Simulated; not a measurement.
Results of a calculation; reference values are marked as such.
Task: These are the eigenvalues of the occupied orbitals of an atom or ion with whole-number occupations (hartree). Code: a radial shooting solver on a logarithmic mesh with Libxc functionals. Model: Dirac Kohn-Sham, PBE, spin-unpolarised, spherical densities, point nucleus.

| orbital | eigenvalue |
|---|---|
| 1s1/2 | -3719.647 |
| 2s1/2 | -679.9037 |
| 2p1/2 | -654.2409 |
| 2p3/2 | -547.2915 |
| 3s1/2 | -167.8170 |
| 3p1/2 | -156.2110 |
| 3p3/2 | -131.9419 |
| 3d3/2 | -113.2557 |
| 3d5/2 | -108.2011 |
| 4s1/2 | -40.73787 |
| 4p1/2 | -35.60921 |
| 4p3/2 | -29.47001 |
| 4d3/2 | -21.21392 |
| 4d5/2 | -20.07230 |
| 4f5/2 | -9.28052 |
| 4f7/2 | -9.00057 |
| 5s1/2 | -8.30680 |
| 5p1/2 | -6.42662 |
| 5p3/2 | -5.11192 |
| 5d3/2 | -2.40660 |
| 5d5/2 | -2.22422 |
| 6s1/2 | -1.23194 |
| 6p1/2 | -0.76384 |
| 6p3/2 | -0.59437 |

Which element is it, and in what charge state? The configuration may be excited. Open shells, if any, fill j = l - 1/2 first.

Result: Z = 87, francium, charge +1: Fr+ in [Rn]. The list shows which subshells hold electrons but not how many an open one holds; the 1s level, -3719.6 hartree, gives Z - s = 86.3 by -(Z - s)^2/2, which with screening and relativity narrows Z to a few neighbours, and the depths of the outer levels then fix element, charge and occupations together.

Time and hardware: the run behind this took 0.15 s on one thread (processor not recorded).
